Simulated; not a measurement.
The mean radii <r> (bohr) of the occupied orbitals of an atom or ion are listed with their occupations. Calculated with a radial shooting solver on a logarithmic mesh with Libxc functionals: scalar-relativistic Kohn-Sham, BP86, spin-polarised, spherical densities, point nucleus.

orbital  occ.      <r>
1s up       1  0.01503
1s down     1  0.01503
2s up       1  0.06321
2s down     1  0.06321
2p up       3  0.05799
2p down     3  0.05799
3s up       1   0.1630
3s down     1   0.1630
3p up       3   0.1659
3p down     3   0.1659
3d up       5   0.1504
3d down     5   0.1504
4s up       1   0.3556
4s down     1   0.3556
4p up       3   0.3802
4p down     3   0.3801
4d up       5   0.3960
4d down     5   0.3957
4f up       7   0.3995
4f down     7   0.3987
5s up       1   0.7325
5p up       3   0.8033
5p down     3   0.8022
5d up       1   0.8982
5f up       1    1.050

Name the element and its charge. Open shells, if any, are filled with parallel spins first.

Answer. Z = 86, radon, charge +17: Rn17+ in [Kr] 4d10 4f14 5s1 5p6 5d1 5f1. The 1s radius gives Z: for a bare nucleus <r> = (2 gamma + 1)/(2Z) with gamma = sqrt(1 - (Z/c)^2), 0.01487 bohr for Z = 86, and screening makes it slightly larger (0.01503 here). The occupations add up to 69, and the charge is Z minus that.

Cost: the run behind this took 0.27 s of wall time on one thread (processor not recorded).
